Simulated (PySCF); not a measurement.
PySCF input (CCSD(T)/cc-pVDZ):

```python
from pyscf import gto, scf, mp, cc as ccmod

mol = gto.M(
    atom='''
    Cl   -0.00000000   -0.00000000   -1.61347186
    B     0.00000000    0.00000000    0.00000000
    Cl    0.00000000    0.00000000    1.61347186
    ''',
    basis='cc-pvdz',
    charge=1,
    spin=0,
    verbose=4,
)

mf = scf.RHF(mol)
mf.conv_tol = 1e-10
mf.max_cycle = 100
mf.kernel()
mp2 = mp.MP2(mf, frozen=11).run()
cc = ccmod.CCSD(mf, frozen=11)
cc.max_cycle = 100
cc.kernel()
et = cc.ccsd_t()
print(f'E(CCSD(T)) = {cc.e_tot + et:.9f}')
```

Output:

```
PySCF version 2.14.0

[INPUT] verbose = 4
[INPUT] num. atoms = 3
[INPUT] num. electrons = 38
[INPUT] charge = 1
[INPUT] spin (= nelec alpha-beta = 2S) = 0
[INPUT] symmetry False subgroup None
[INPUT] Mole.unit = angstrom
[INPUT] Symbol           X                Y                Z      unit          X                Y                Z       unit  Magmom
[INPUT]  1 Cl     0.000000000000   0.000000000000  -1.613471860000 AA    0.000000000000   0.000000000000  -3.049019925093 Bohr   0.0
[INPUT]  2 B      0.000000000000   0.000000000000   0.000000000000 AA    0.000000000000   0.000000000000   0.000000000000 Bohr   0.0
[INPUT]  3 Cl     0.000000000000   0.000000000000   1.613471860000 AA    0.000000000000   0.000000000000   3.049019925093 Bohr   0.0

nuclear repulsion = 103.147899235342
number of shells = 15
number of NR pGTOs = 108
number of NR cGTOs = 50
basis = cc-pvdz
ecp = {}

******** <class 'pyscf.scf.hf.RHF'> ********
method = RHF
initial guess = minao
damping factor = 0
level_shift factor = 0
DIIS = <class 'pyscf.scf.diis.CDIIS'>
diis_start_cycle = 1
diis_space = 8
diis_damp = 0
SCF conv_tol = 1e-10
SCF conv_tol_grad = None
SCF max_cycles = 100
direct_scf = True
direct_scf_tol = 1e-13
Set gradient conv threshold to 1e-05
Initial guess from minao.
init E= -944.418727241529
  HOMO = -0.465630426412364  LUMO = 0.061654671546958  gap/eV = 14.34816
cycle= 1 E= -943.343459828086  delta_E= 1.08  |g|= 0.532  |ddm|= 1.56
  HOMO = -0.786732152494034  LUMO = -0.257272269962952  gap/eV = 14.40734
cycle= 2 E= -943.421068873554  delta_E= -0.0776  |g|= 0.293  |ddm|= 0.756
  HOMO = -0.758110552822817  LUMO = -0.165275640559573  gap/eV = 16.13186
cycle= 3 E= -943.446219517416  delta_E= -0.0252  |g|= 0.0402  |ddm|= 0.253
  HOMO = -0.74522490251045  LUMO = -0.15730706594959  gap/eV = 15.99806
cycle= 4 E= -943.446744971369  delta_E= -0.000525  |g|= 0.00811  |ddm|= 0.0448
  HOMO = -0.747314210870931  LUMO = -0.158413467569137  gap/eV = 16.02481
cycle= 5 E= -943.446776114802  delta_E= -3.11e-05  |g|= 0.00115  |ddm|= 0.0107
  HOMO = -0.747387560077175  LUMO = -0.15874726248298  gap/eV = 16.01772
cycle= 6 E= -943.446776933769  delta_E= -8.19e-07  |g|= 0.000159  |ddm|= 0.00204
  HOMO = -0.74739312313778  LUMO = -0.158741903089591  gap/eV = 16.01802
cycle= 7 E= -943.446776947411  delta_E= -1.36e-08  |g|= 2.79e-05  |ddm|= 0.000301
  HOMO = -0.747390613961894  LUMO = -0.158742558640446  gap/eV = 16.01793
cycle= 8 E= -943.446776947983  delta_E= -5.72e-10  |g|= 5.89e-06  |ddm|= 5.5e-05
  HOMO = -0.747390360035207  LUMO = -0.158741878619628  gap/eV = 16.01794
cycle= 9 E= -943.446776948012  delta_E= -2.93e-11  |g|= 8.7e-07  |ddm|= 1.34e-05
  HOMO = -0.747390381435329  LUMO = -0.158741934450171  gap/eV = 16.01794
Extra cycle  E= -943.446776948015  delta_E= -2.5e-12  |g|= 3.33e-07  |ddm|= 1.27e-06
converged SCF energy = -943.446776948015

******** <class 'pyscf.mp.mp2.RMP2'> ********
nocc = 8, nmo = 39
frozen orbitals 11
E(RMP2) = -943.781795133581  E_corr = -0.335018185565655
E(SCS-RMP2) = -943.769172597198  E_corr = -0.322395649183571
E_corr(same-spin) = -0.0918763540329408
E_corr(oppo-spin) = -0.243141831532714

******** <class 'pyscf.cc.ccsd.CCSD'> ********
CC2 = 0
CCSD nocc = 8, nmo = 39
frozen orbitals 11
max_cycle = 100
direct = 0
conv_tol = 1e-07
conv_tol_normt = 1e-05
diis_space = 6
diis_start_cycle = 0
diis_start_energy_diff = 1e+09
Init t2, MP2 energy = -943.781795136098  E_corr(MP2) -0.335018188082676
Init E_corr(CCSD) = -0.33501818808273
cycle = 1  E_corr(CCSD) = -0.349487693534921  dE = -0.0144695055  norm(t1,t2) = 0.0571958
cycle = 2  E_corr(CCSD) = -0.357580176699985  dE = -0.00809248317  norm(t1,t2) = 0.0169066
cycle = 3  E_corr(CCSD) = -0.358071627713775  dE = -0.000491451014  norm(t1,t2) = 0.00982186
cycle = 4  E_corr(CCSD) = -0.359598047029879  dE = -0.00152641932  norm(t1,t2) = 0.00412982
cycle = 5  E_corr(CCSD) = -0.359450441663954  dE = 0.000147605366  norm(t1,t2) = 0.000739101
cycle = 6  E_corr(CCSD) = -0.359446601331143  dE = 3.84033281e-06  norm(t1,t2) = 0.000119158
cycle = 7  E_corr(CCSD) = -0.359450553500003  dE = -3.95216886e-06  norm(t1,t2) = 3.77112e-05
cycle = 8  E_corr(CCSD) = -0.359451146658092  dE = -5.93158089e-07  norm(t1,t2) = 8.08936e-06
cycle = 9  E_corr(CCSD) = -0.35945088089192  dE = 2.65766171e-07  norm(t1,t2) = 2.26542e-06
cycle = 10  E_corr(CCSD) = -0.359450875882618  dE = 5.0093022e-09  norm(t1,t2) = 6.44016e-07
CCSD converged
E(CCSD) = -943.8062278238975  E_corr = -0.359450875882618
CCSD(T) correction = -0.0120963862114184
E(CCSD(T)) = -943.818324210
```
